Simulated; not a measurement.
Reactions of GaH$_{7}$Si$_{2}$ (`[SiH3][SiH2][GaH2]`).

Program: an electronic-structure code. Geometries: PBE0-D4/def2-TZVP. ΔE: electronic, gas phase. CCSD(T)/CBS is the MP2 limit (def2-TZVPP, def2-QZVPP) plus CCSD(T) − MP2 in def2-TZVPP, frozen cores. This one scheme is used for every species. For Ga outer-core shells are correlated without core-valence functions, which leaves a few kJ/mol of doubt a bond. Scalar relativity is left out up to krypton. One conformer a species, not always the lowest.

**Question.** Order these by ΔE at CCSD(T)/CBS, lowest first. (Best estimate.)
A. `[SiH3][SiH2][GaH2]` + NH₃ → `[NH2][GaH2]` + disilane
B. `[SiH3][SiH2][GaH2]` + `C[SiH2]SC#N` → `N#C[SiH2][GaH2]` + `C[SiH2]S[SiH3]`
C. `[SiH3][SiH2][GaH2]` + H₂ → SiH₄ + `[SiH3][GaH2]`
D. `[SiH3][SiH2][GaH2]` + `OPS` → `OP[SiH2][SiH3]` + `[SH][GaH2]`
E. `[SiH3][SiH2][GaH2]` + `NC[SiH2][AlH2]` → `[AlH2][SiH2][SiH2][GaH2]` + `NC[SiH3]`
F. `[SiH3][SiH2][GaH2]` + `C=C(C)F` → `C=C(C)[SiH3]` + `F[SiH2][GaH2]`
G. `[SiH3][SiH2][GaH2]` + H₂O → `[OH][GaH2]` + disilane

**Answer.** F (-38.8 kcal/mol), B (-29.3 kcal/mol), D (-14.1 kcal/mol), G (-10.3 kcal/mol), A (-7.5 kcal/mol), E (-4.4 kcal/mol), C (-1.9 kcal/mol).

Largest T1 diagnostic: 0.015, for `[OH][GaH2]`.

Wall times of runs on species here (2 to 12 atoms): PBE0-D4/def2-TZVPP single point (21 runs), 0.05 to 6 s each; PBE0-D4/def2-TZVP vibrational analysis (18 runs), 0.15 s to 3.9 min each. They ran on 2 to 4 threads of various AMD EPYC, Arm Neoverse and Intel Xeon processors (where recorded). Some hosts were shared, so the times are rough. The program was a development build.
